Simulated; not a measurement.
C3H8SSi can be A, `C=C[SiH](C)S`, or B, `C=C(C)S[SiH3]`.

Calculated with an electronic-structure code (gas phase, PBE0-D4/def2-TZVP geometries, no zero-point term in ΔE). CCSD(T)/CBS is the MP2 limit (def2-TZVPP, def2-QZVPP) plus CCSD(T) − MP2 in def2-TZVPP, frozen cores. Functionals use def2-TZVPP. B3LYP here is the variant with VWN-RPA as its local correlation; programs differ in this. Each species was taken in one conformer, which may not be the lowest.

Q: Which isomer does CCSD(T)/CBS put lower? Give the gap. (An estimate is asked.)

A: The calculation gave: A, by 80.5 kJ/mol.

Q: Give E(B) − E(A) in kJ/mol with PBE-D4, CCSD/def2-TZVPP, B3LYP-D4, B2PLYP, ωB97M-V, HF/def2-TZVPP, MP2/def2-TZVPP. (An estimate is asked.)

A: Computed: PBE-D4 73.4, CCSD/def2-TZVPP 82.3, B3LYP-D4 77.1, B2PLYP 80.1, ωB97M-V 82.4, HF/def2-TZVPP 84.8, MP2/def2-TZVPP 77.2. None reverses the order clearly.

Largest T1 diagnostic: 0.011.

The D4 term adds −3.7 kJ/mol with B3LYP and −1.8 kJ/mol with PBE0; it sums over pairs of atoms, weighted by their polarisabilities, and B3LYP, whose exchange is more repulsive, gets the larger term. In def2-TZVPP, CCSD(T) changes the Hartree–Fock value by −5.0 kJ/mol (the triples alone add −2.6 kJ/mol) and MP2 changes it by −7.6 kJ/mol.

Wall times of runs on species here (13 atoms): PBE-D4/def2-TZVPP single point (2 runs), 3.4 to 6 s each; B97M-V/def2-TZVPP single point, 19 s; MP2/def2-QZVPP single point (2 runs), 46 to 59 s each; PBE0-D4/def2-TZVP vibrational analysis, 6.3 min. They ran on 4 threads of Arm Neoverse N1 or Arm Neoverse V1. The hosts were shared with other jobs. The program was a development build.
